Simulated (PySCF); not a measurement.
C2H4BClO2Si, SMILES OB(O)C#C[SiH2]Cl.

Geometry optimised at PBE0-D3(BJ)/def2-SVP. This is a generated structure with no PubChem entry under its InChIKey; it may be hypothetical. Other conformers were not sampled.

Two levels are set side by side: TDA-PBE/def2-SVPD (PySCF) and TDA-B3LYP/def2-SVPD (PySCF). Vertical, same geometry. The lowest singlet is HOMO−1→LUMO 95 % with PBE and HOMO−1→LUMO 95 % with the other functional; states are paired by order. Differences are taken from unrounded values.

```json
[
 {"quantity": "lowest singlet excitation (eV)", "TDA-PBE": "5.22"},
 {"quantity": "lowest triplet excitation (TDA) (eV)", "TDA-PBE": "4.41"}
]
```

Q: These are the TDA-PBE values. What does TDA-B3LYP give? (An estimate is asked for; the answer gives what the named calculation found.)

A: 
| quantity | TDA-B3LYP | TDA-PBE minus TDA-B3LYP |
|---|---|---|
| lowest singlet excitation (eV) | 5.31 | -0.10 |
| lowest triplet excitation (TDA) (eV) | 4.47 | -0.06 |

Here PBE gives about what the other level gives.

Rough cost on one machine, each run with all the roots and properties that it gave: TDA-B3LYP against TDA-PBE about 3 times.
